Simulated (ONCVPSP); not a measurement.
How hard is this silicon ONCV potential?

- Element: silicon
- Generator: ONCVPSP 4.0.1
- Type: optimised norm-conserving Vanderbilt (ONCV)
- Functional: PBEsol
- Relativity: scalar-relativistic
- Frozen core: [Ne]
- Valence charge: 4
- Reference configuration: 3s1.75 3p2.25
- Partial waves: 3s: rc 1.80 bohr, ncon 3, nbas 7, qcut 2.8 1/bohr, 2 projectors, debl 1.5 Ha; 3p: rc 1.80 bohr, ncon 3, nbas 7, qcut 4.1 1/bohr, 2 projectors, debl 3 Ha
- Local potential: polynomial inside 1.60 bohr (lpopt 5, dvloc0 0 Ha)
- Core correction: none

Task: For each optimised wave give the share of its norm inside rc, the residual kinetic energy above qcut (Ha) and the cutoffs (Ha) for errors of 10, 1, 0.1 and 0.01 mHa per electron.

Result:

```tsv
wave	norm inside rc	residual KE	10 mHa	1 mHa	0.1 mHa	0.01 mHa
3s	0.377	8.8e-03	3.7	25.9	51.5	102.3
s projector 2	0.103	2.0e-02	4.6	12.7	37.5	76.7
3p	0.213	5.6e-05	2.1	3.2	7.3	25.0
p projector 2	0.134	4.2e-03	5.9	10.1	21.2	52.2
```

The occupied waves need 26 Ha and 52 Ha for 1 and 0.1 mHa.

Run time: the ONCVPSP run behind this took 4.1 s (wall time) on one thread (processor not recorded). The command was `oncvpsp.x < Si.dat > Si.out`.
